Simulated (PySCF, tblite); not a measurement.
C5H16GaNO.
Numbering: `[CH3:1][CH2:2][O:3][C@@H:4]([CH3:5])[N@H+:6]([CH3:7])[GaH3-:8]` (hydrogens: H9, H10, H11 on C1; H12, H13 on C2; H14 on C4; H15, H16, H17 on C5; H18 on N6; H19, H20, H21 on C7; H22, H23, H24 on Ga8)

Structure used (GFN2-xTB), in Å, numbered top down from 1:
```xyz
24
C5H16GaNO angstrom
C      2.5962    1.1012   -0.8076
C      1.9830    0.0944    0.1488
O      0.5816    0.1515   -0.0350
C     -0.2286   -0.7330    0.6943
C     -0.3510   -0.3511    2.1646
N     -1.5074   -0.5703    0.0255
C     -1.7282   -1.4755   -1.0939
Ga    -1.2862    1.3883   -0.8164
H      2.1325    2.0709   -0.6368
H      3.6681    1.1749   -0.6490
H      2.3999    0.8064   -1.8351
H      2.2427    0.3494    1.1849
H      2.3371   -0.9266   -0.0625
H      0.1600   -1.7685    0.5960
H      0.6189   -0.3867    2.6544
H     -0.7433    0.6639    2.2270
H     -1.0215   -1.0381    2.6769
H     -2.2751   -0.6602    0.6884
H     -0.8909   -1.3853   -1.7869
H     -1.8314   -2.5174   -0.7725
H     -2.6302   -1.1580   -1.6202
H     -0.9281    2.3716    0.3085
H     -0.4925    1.3735   -2.1247
H     -2.8175    1.4444   -1.1209
```

Jobs on this species (24 atoms, 92 electrons) with PySCF (density fitting) and tblite. Hardware of each: one thread of an Arm Neoverse V1, no GPU, on a shared host. Other jobs ran on the host; a repeat could differ by tens of per cent or more.

```
level and settings                                     work  basis functions  SCF cycles  wall time
          GFN2-xTB                        L-BFGS relaxation                –           –          –
          GFN2-xTB            Hessian by finite differences                –           –          –
     PBE0/pcSseg-1  shieldings, charges and field gradients              240          11       68 s
```

Question: Fill in the missing figures.

Answer: 
